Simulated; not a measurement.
`N=C=C[SiH2][SiH3]` + `[SH][GeH3]` → `[SiH3][SiH2][S][GeH3]` + `C=C=N`  (ligand exchange at the Si–C bond)

Computed with an electronic-structure code on PBE0-D4/def2-TZVP structures; ΔE is electronic, products minus reactants. CCSD(T)/CBS adds triple-zeta CCSD(T) − MP2 to the extrapolated MP2 energy (def2 sets, frozen cores). This one scheme is used for every species. Functionals use def2-TZVPP. For Ge outer-core shells are correlated without core-valence functions, which leaves a few kJ/mol of doubt a bond. Scalar relativity is left out up to krypton. Each species was taken in one conformer, which may not be the lowest.

| level | ΔE (kcal/mol) |
| --- | --- |
| B2PLYP | -8.8 |
| CCSD/def2-TZVPP | -9.3 |

Question: What does CCSD(T)/CBS give? (Best estimate.)

Answer: the program gave: -10.5 kcal/mol. The listed levels differ from it by 1.7, 1.2 kcal/mol.

Largest T1 diagnostic among the species: 0.015.

In def2-TZVPP, CCSD(T) changes the Hartree–Fock value by −0.9 kcal/mol (the triples alone add −0.2 kcal/mol) and MP2 changes it by −1.1 kcal/mol. The D4 term adds −1.8 kcal/mol with B3LYP and −1.0 kcal/mol with PBE0; it sums over pairs of atoms, weighted by their polarisabilities, and B3LYP, whose exchange is more repulsive, gets the larger term.

CCSD(T)/CBS has its own doubt, a few kJ/mol and more with outer-core shells, so smaller differences from it don't rank the levels.

B3LYP here is the variant with VWN-RPA as its local correlation; programs differ in this.

Wall-clock times of runs on species here (6 to 12 atoms): PBE0-D4/def2-TZVPP single point (4 runs), 0.6 to 5.5 s each; PBE0-D4/def2-TZVP relaxation (4 runs), 7.5 to 38 s each; CCSD(T)/def2-TZVPP single point (4 runs), 4.2 s to 5 min each; PBE0-D4/def2-TZVP vibrational analysis (3 runs), 15 to 99 s each. They ran on 2 to 4 threads of Arm Neoverse V2 or Intel Xeon 6975P-C (where recorded). Some hosts were shared, and the program was a development build.
